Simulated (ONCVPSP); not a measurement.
# Pu ONCV: all-electron and pseudo phase curves

Pu, optimised norm-conserving Vanderbilt (ONCV), made with ONCVPSP 4.0.1 (PBEsol, scalar-relativistic). Core [Xe] 4f14 5d10, reference 5f6 6s2 6p6 7s2. Waves: 6s+7s: rc 2.00 bohr, ncon 4, nbas 9, qcut 5.8 1/bohr, 2 projectors; 6p: rc 1.90 bohr, ncon 5, nbas 8, qcut 4.8 1/bohr, 2 projectors, debl 2.1 Ha; d scattering state at 0.32 Ha: rc 1.95 bohr, ncon 4, nbas 8, qcut 5.4 1/bohr, 2 projectors, debl 2.4 Ha; 5f: rc 1.10 bohr, ncon 4, nbas 7, qcut 10.2 1/bohr, 2 projectors, debl 2.7 Ha. Local part: polynomial inside 1.05 bohr (lpopt 2, dvloc0 6 Ha). Core correction: Teter function, fcfact 4.5, rcfact 1.5.

In the d channel the program set the typed energies aside and used 0.050, 2.450 Ha.

The phase is arctan(r·R′/R) of the radial function R(r), unwrapped; energies in Ha, scanned from -3 to 5 Ha. A pole is an energy at which the radial function vanishes at the test radius. The pseudo phase is shifted by a multiple of π to meet the all-electron one at the reference energy, and phase errors are pseudo minus all-electron; the curves can meet again beyond the range given. Levels narrower than the energy grid can be missing from the lists of poles.

```json
{"channel": "s", "radius (bohr)": "2.02", "reference energy (Ha)": "-0.14", "poles, all-electron": "-1.25", "poles, pseudo": "-1.25, 2.66", "unbroken range about the reference energy with phases within 0.05 rad": "below 2.4", "phase error 1 Ha above the reference energy (rad)": "-0.001"}
{"channel": "p", "radius (bohr)": "1.93", "reference energy (Ha)": "-0.82", "poles, all-electron": "0.69", "poles, pseudo": "0.69", "unbroken range about the reference energy with phases within 0.05 rad": "below 3.5", "phase error 1 Ha above the reference energy (rad)": "-0.000"}
{"channel": "d", "radius (bohr)": "1.98", "reference energy (Ha)": "0.05", "poles, all-electron": "2.73", "poles, pseudo": "2.73", "unbroken range about the reference energy with phases within 0.05 rad": "below 4.3", "phase error 1 Ha above the reference energy (rad)": "-0.001"}
{"channel": "f", "radius (bohr)": "1.12", "reference energy (Ha)": "-0.07", "poles, all-electron": "4.30", "poles, pseudo": "4.30", "unbroken range about the reference energy with phases within 0.05 rad": "the whole range", "phase error 1 Ha above the reference energy (rad)": "+0.000"}
```

Note: no bound ghost flagged; GHOST(+) flagged for s at 72.2 eV, p at 155.1 eV.

Phases in the s channel:

```
E (Ha)  all-electron  pseudo
 -2.98         1.029   1.029
 -2.76         0.871   0.871
 -2.54         0.545   0.545
 -2.32        -0.147  -0.147
 -2.10        -0.878  -0.878
 -1.88        -1.236  -1.236
 -1.66        -1.409  -1.409
 -1.44        -1.509  -1.509
 -1.22        -1.577  -1.577
 -1.00        -1.629  -1.629
 -0.78        -1.673  -1.673
 -0.56        -1.713  -1.713
 -0.34        -1.752  -1.752
 -0.12        -1.793  -1.793
  0.10        -1.839  -1.839
  0.32        -1.893  -1.893
  0.54        -1.962  -1.962
  0.76        -2.055  -2.056
  0.98        -2.189  -2.190
  1.20        -2.394  -2.398
  1.42        -2.718  -2.729
  1.64        -3.173  -3.196
  1.86        -3.627  -3.657
  2.08        -3.948  -3.982
  2.30        -4.150  -4.192
  2.52        -4.281  -4.357
  2.74        -4.369  -7.311
  2.96        -4.433  -7.541
  3.18        -4.481  -7.607
  3.40        -4.519  -7.651
  3.62        -4.550  -7.685
  3.84        -4.575  -7.712
  4.06        -4.597  -7.735
  4.28        -4.616  -7.755
  4.50        -4.632  -7.772
  4.72        -4.647  -7.787
  4.94        -4.660  -7.801
```

The phases are scanned on a grid, which can step over a narrow ghost, so a range of agreement may be shorter than given.

Time and hardware: the ONCVPSP run behind this took 8.2 s (wall time) on one thread (processor not recorded).
